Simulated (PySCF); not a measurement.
Structure problem from calculated spectra and properties.

Formula: C5H16Si2.

* Triplet: lowest triplet excitation (Tamm–Dancoff): 7.32 eV [TDA CAM-B3LYP/def2-SVPD]
* Rotational structure: rotational constants A, B, C: 1.854, 1.484, 1.036 GHz [PBE0-D3(BJ)/def2-SVP]
* Polarisability: 115.5 au [CAM-B3LYP/def2-SVPD]
* 13C NMR: chemical shifts (computed TMS as zero) by class: 32.4 (3 C), 30.5 (1 C), 12.3 (1 C) ppm [GIAO CAM-B3LYP/pcSseg-1]
* NMR, other nuclei: isotropic shieldings of nuclei other than C and H, by class: 413 (2 Si) ppm [GIAO CAM-B3LYP/pcSseg-1]
* UV, first state: lowest singlet excitation: 7.65 eV (162 nm, f = 0.028) [TDDFT CAM-B3LYP/def2-SVPD]
* Valence photoelectron: vertical ionisation energy: 9.95 eV [ΔSCF CAM-B3LYP/def2-SVPD]
* 1H NMR: chemical shifts (computed TMS as zero) by class: 3.84 (6 H), 1.06 (9 H), 0.04 (1 H) ppm [GIAO CAM-B3LYP/pcSseg-1]
* UV, strongest line: among the 10 lowest singlet transitions: S2 at 8.11 eV (153 nm, f = 0.217) [TDDFT CAM-B3LYP/def2-SVPD]

Gas-phase values; electronic properties from PySCF, density fitting. Levels stand in brackets. Isolated species at its PBE0-D3(BJ)/def2-SVP geometry, gas phase. Each NMR value is the plain mean over a class of atoms that symmetry, rotation or inversion makes alike.

**Question.** What is the compound? Reason from the data.

**Answer.** Numbering: `[CH3:1][C:2]([CH3:3])([CH3:4])[CH:5]([SiH3:6])[SiH3:7]`. Its formula, C5H16Si2, gives 0 degrees of unsaturation, so no ring and no π bond. 5 carbons fall into 3 classes; from least to most shielded: methyl carbon [C1/C3/C4] (32.4 ppm, 3 C, up to 8.3 ppm apart in this geometry), quaternary sp3 carbon [C2] (30.5 ppm), sp3 carbon bound to silicon [C5] (12.3 ppm). Hydrogen classes from least to most shielded: 6 H on 2 SiH3 silicons, Si6/Si7 (3.84 ppm, a mean of values up to 0.5 ppm apart in this geometry), 9 H on 3 methyl carbons, C1/C3/C4 (1.06 ppm, a mean of values up to 0.9 ppm apart in this geometry), 1 H on an sp3 carbon bound to silicon, C5 (0.04 ppm). The other shieldings belong to: 413 ppm, SiH3 silicon [Si6/Si7]. The first electron is taken from the HOMO, whose largest Löwdin shares are 0.29 on the sp3 carbon bound to silicon, 0.14 on each of 2 atoms of one kind (SiH3 silicon) and 0.08 on the quaternary sp3 carbon. The optimised geometry has point group C1 and is an asymmetric top. Structure: `CC(C)(C)C([SiH3])[SiH3]`. Computed isomers that give other values at the same levels: `CCCCC[SiH2][SiH3]` (rotational constant A: 3.481 GHz; this holds for the one conformer computed); `CC(C)[SiH2]CC[SiH3]` (rotational constant A: 3.472 GHz; this holds for the one conformer computed); `CCC[SiH2]CC[SiH3]` (rotational constant A: 5.547 GHz; this holds for the one conformer computed). The assignments are read from this structure; whether some other isomer fits the data as well wasn't checked.

Shape of the structure used: `[CH3:1][C:2]([CH3:3])([CH3:4])[CH:5]([SiH3:6])[SiH3:7]`: C1–C2–C5–Si6 43°.

Wall time of the runs with 23 atoms in the input: CAM-B3LYP/pcSseg-1 NMR shielding, 36 s; PBE0-D3(BJ)/def2-SVP geometry optimisation (4 runs), 1.7 to 5.5 min each; TDDFT CAM-B3LYP/def2-SVPD, 5.1 min. They ran on one thread of various Arm Neoverse and Intel Xeon processors. This isn't a like-for-like benchmark. The hosts were shared with other jobs.
